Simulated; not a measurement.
Results of a calculation; reference values are marked as such.
Og, 118 electrons, occupied as [Rn] 5f14 6d10 7s2 7p6 (a chosen configuration; the ground configuration is not known). Level of theory: Dirac Kohn-Sham, BP86, spin-unpolarised, spherical densities, point nucleus (a radial shooting solver on a logarithmic mesh with Libxc functionals).

Unscreened Slater integrals over Kohn-Sham orbitals (hartree). Large and small components are both included.

\begin{tabular}{lr}
integral & value \\ \hline
F0(7p3/2,7p3/2) & 0.30356 \\
F2(7p3/2,7p3/2) & 0.16328 \\
F0(7p3/2,7p1/2) & 0.34810 \\
G2(7p3/2,7p1/2) & 0.14178 \\
F0(7p3/2,7s1/2) & 0.36128 \\
G1(7p3/2,7s1/2) & 0.13440 \\
F0(7p3/2,6d5/2) & 0.37655 \\
F2(7p3/2,6d5/2) & 0.11996 \\
G1(7p3/2,6d5/2) & 0.041647 \\
G3(7p3/2,6d5/2) & 0.035855 \\
F0(7p1/2,7p1/2) & 0.43236 \\
F0(7p1/2,7s1/2) & 0.46306 \\
G1(7p1/2,7s1/2) & 0.31196 \\
F0(7p1/2,6d5/2) & 0.50356 \\
G3(7p1/2,6d5/2) & 0.11883 \\
F0(7s1/2,7s1/2) & 0.50324 \\
F0(7s1/2,6d5/2) & 0.56143 \\
G2(7s1/2,6d5/2) & 0.20050 \\
F0(6d5/2,6d5/2) & 0.66951 \\
F2(6d5/2,6d5/2) & 0.36117 \\
F4(6d5/2,6d5/2) & 0.24574 \\
\end{tabular}

Cost: the calculation behind this took 0.27 s on one thread (processor not recorded).
